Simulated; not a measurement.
Starting geometry of a relaxation: C2H6Si3, drawn as [SiH2]=[SiH][C@@H]1C=[SiH]1.

```xyz
11

Si     2.0667    -0.2523    -0.6204
Si    -1.5067     1.1388    -0.3153
C     -1.5402    -0.6444    -0.5108
C     -1.0423    -0.0382     0.7693
Si     0.8133    -0.1860     0.9778
H      3.5167    -0.3809    -0.4134
H      1.5193    -0.1703    -1.9826
H     -1.7257     2.5210    -0.7656
H     -1.7616    -1.5195    -1.1115
H     -1.7140    -0.1874     1.6393
H      1.3745    -0.2809     2.3332
```
Charge 0, spin multiplicity 1.

The numbers are results of PBE0/def2-TZVP, restricted, not measurements.

After 43 energy evaluations the energy has fallen by 60.5 kcal/mol and it rearranges. Against the intended bonding: No longer counted as bonds: Si2–C4 (1.67 → 2.77 Å). The end point (C1): minimum.

Final geometry:
Bond lengths (Å): Si1–Si5 2.146, Si1–H6 1.478, Si1–H7 1.478, Si2–C3 1.871, Si2–H8 1.530, C3–C4 1.353, C3–H9 1.090, C4–Si5 1.841, C4–H10 1.094, Si5–H11 1.480; angles (°): Si5–Si1–H6 120.8, Si5–Si1–H7 123.3, H6–Si1–H7 115.3, C3–Si2–H8 96.0, Si2–C3–C4 117.5, Si2–C3–H9 124.1, C4–C3–H9 118.4, C3–C4–Si5 126.9, C3–C4–H10 117.3, Si5–C4–H10 115.8, Si1–Si5–C4 124.7, Si1–Si5–H11 119.2, C4–Si5–H11 115.6.

Another start of this set ends 52.2 kcal/mol lower at this level (bonds 3 C–H, 4 C–Si, 3 H–Si, 2 Si–Si; C1). Bonds are judged by distance (1.2 times the sum of covalent radii, 1.32 for bridging hydrogen, 1.5 where pieces are held stiffly; atoms across a flat four-ring of two O, N, S or halogen bridges, and doubly bridged s-block atoms, are not joined).
